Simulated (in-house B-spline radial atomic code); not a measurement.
## Ionising Rn⁺ with different functionals

Computed with an all-electron radial atomic-structure program (B-spline basis): scalar-relativistic (spin-free X2C) Hamiltonian, Fermi nucleus of rms radius 5.6915 fm, spin-polarised at highest spin, spherical fractional occupations for the functionals, and exact exchange of hybrids averaged over the configuration. The ionisation energy is the difference of two self-consistent energies, [Xe] 4f14 5d10 6s2 6p5 → [Xe] 4f14 5d10 6s2 6p4, without Breit or QED terms; ε is the level of the shell that loses the electron (its least bound occupied spin orbital). There is no spin-orbit coupling in this Hamiltonian.

| method | rung | ΔSCF (eV) | -ε(6p) (eV) |
| --- | --- | --- | --- |
| PBE0 | global hybrid | 19.89 | 16.86 |
| B3LYP | global hybrid | 19.98 | 16.66 |
| TPSSh | global hybrid | 19.89 | 16.18 |
| M06-2X | global hybrid | 19.69 | 18.38 |
| BHandHLYP | global hybrid | 19.83 | 17.94 |
| r2SCAN0 | global hybrid | 19.95 | 17.01 |
| B97-1 | global hybrid | 19.82 | 16.57 |
| HSE06 | range-separated hybrid | 19.90 | 16.44 |
| wB97X | range-separated hybrid | 19.85 | 19.16 |
| CAM-B3LYP | range-separated hybrid | 19.99 | 18.26 |
| LC-wPBE | range-separated hybrid | 19.91 | 19.62 |

Q: Among the functionals, which spreads more, the ΔSCF values or the orbital energies?

A: The orbital energies: ΔSCF values span about 0.29 eV and the orbital energies 3.45 eV; here energy differences depend much less on the functional than eigenvalues do.

Q: How do they compare with the NIST value?

A: NIST lists 18.99 eV ± 0.06 (tabulated theory, ground level to ground level). Errors run from +0.70 to +1.00 eV. The correlated functionals all miss on the same side by more than they spread, so the cause is common to them (spin-orbit coupling, Breit-QED terms, multiplet and fine-structure energies, or a listed next ion that isn't the cheapest removal here) and closeness doesn't rank the functionals.

Timing: 11 timed runs behind this needed 0.52 to 3.7 s of wall time each (median 0.65 s), on one thread (processor not recorded).
